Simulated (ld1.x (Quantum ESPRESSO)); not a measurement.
lead: excitation energies, all-electron against TM

Pb (Z = 82), norm-conserving Troullier–Martins (Kleinman–Bylander form), made with ld1.x (Quantum ESPRESSO) 7.5 (LDA (PZ), scalar-relativistic). Core [Xe] 4f14 5d10, reference 6s2 6p1.5 (charge +0.5). Waves: 6s (bound): rc 1.75 bohr; 6d channel at 0.1 Ry: rc 2.75 bohr; 6p (bound): rc 2.55 bohr. Local part: the p channel. Core correction: none.

Energies are relative to the spin-unpolarised reference configuration 6s2 6p1.5; without spin polarisation the order of configurations can differ from experiment. Spin-polarised rows fill each open shell by Hund’s rule, majority spin first.

```csv
valence configuration,charge,ΔE all-electron (eV),error AE − PS (meV)
6s2 6p2,0,-2.610,+3.4
6s2 6p1,+1,4.223,+2.1
6s2 6p0,+2,17.985,+55
6s1 6p0,+3,50.863,+268
6s2 6p2.3,-0.3,-3.468,+6.5
6s1 6p2,+1,13.821,+14
6s0 6p4,0,15.425,+117
6s2 6p1.5 (spin-polarised),+0.5,-0.289,+66
6s2 6p2 (spin-polarised),0,-3.062,+93
```

Levels in the configuration 6s0 6p4:

```tsv
level	all-electron (eV)	pseudo (eV)
6p	-5.050	-5.073
```

Note: ghost state, extra bound levels that the all-electron valence spectrum of the same l lacks: d at -1374.1 eV. A true bound ghost makes a file unfit for plane-wave use.

The calculation behind this needed 1.6 s of wall time on one thread (processor not recorded).
